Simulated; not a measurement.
System: BH, net charge 0, triplet state. This is an excited triplet: at this geometry the singlet lies 1.31 eV lower at CCSD(T)/CBS(aug-cc-pVTZ,aug-cc-pVQZ). 
Coordinates optimised at B3LYP-D3(BJ)/def2-TZVP:
SMILES: [BH]
```xyz
2

B      0.0000     0.0000    -0.1987
H      0.0000     0.0000     0.9933
```
Charge 0, spin multiplicity 3.

Computed values are from the program. Correlated levels leave the core frozen unless marked. UHF or UKS for open shells. Spin-orbit coupling is left out. No relativistic terms. CBS marks a two-point X^-3 extrapolation of the correlation energy; Hartree-Fock from the larger set (for Q and 5 zeta extrapolated as (X+1)exp(-9√X)).

Task: What is the dipole moment at CCSD(T)/aug-cc-pVDZ?

Result: 0.22 D.

Task: What is the highest harmonic wavenumber at B3LYP-D3(BJ)/def2-TZVP?

Result: 2619 cm⁻¹.

Task: What is the T1 diagnostic at CCSD/cc-pV5Z?

Result: 0.019.

Task: What is the total energy at CCSD(T)/CBS(cc-pVQZ,cc-pV5Z)?

Result: -25.1885 Eh.
